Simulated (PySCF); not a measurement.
Intended: C$_{3}$H$_{9}$SSi (SMILES C[Si](C)(C)[S]), doublet, geometry from GFN2-xTB, PySCF with CAMB3LYP/6-31G.

Here is a job for PySCF.
```python
from pyscf import gto, scf, dft

mol = gto.Mole()
mol.atom = '''
C    -0.65581910    1.47443797   -1.21466416
Si   -0.06314066   -0.07709093   -0.27769055
C     1.51624336   -0.77988421   -1.08271036
C    -1.43721760   -1.39878350   -0.23934351
S     0.39453478    0.48170308    1.73515090
H    -0.89939338    1.23332074   -2.24460081
H    -1.54195054    1.89709658   -0.75084446
Hh     0.11073349    2.24341738   -1.22277179
H     1.87634128   -1.65065181   -0.54318165
H     1.32639151   -1.07675845   -2.10938335
H     2.31359264   -0.04286782   -1.08894708
H    -1.70011851   -1.71096520   -1.24515718
H    -2.33442814   -1.01686300    0.23830482
H    -1.11899547   -2.27832619    0.31214292
'''
mol.basis = '6-31g'
mol.spin = 1
mol.verbose = 4
mol.build()

mf = dft.UKS(mol)
mf.xc = 'camb3lyp'
mf.kernel()
```

It wrote (shortened):

```
Traceback (most recent call last):
  File "input.py", line 23, in <module>
  File "site-packages/pyscf/gto/mole.py", line 2558, in build
  File "site-packages/pyscf/gto/mole.py", line 394, in format_atom
  File "site-packages/pyscf/gto/mole.py", line 394, in <listcomp>
  File "site-packages/pyscf/gto/mole.py", line 373, in str2atm
  File "site-packages/pyscf/data/elements.py", line 1218, in _atom_symbol
RuntimeError: Unsupported atom symbol HH
```

Question: Why isn't this the intended calculation, and what should change?

Answer: The element symbol of atom 8 was typed as Hh. The program stops before any SCF cycle: `RuntimeError: Unsupported atom symbol HH`. Mend: type H.
```diff
-Hh     0.11073349    2.24341738   -1.22277179
+    H     0.11073349    2.24341738   -1.22277179
```
The mended run converges to -807.26260 Eh.
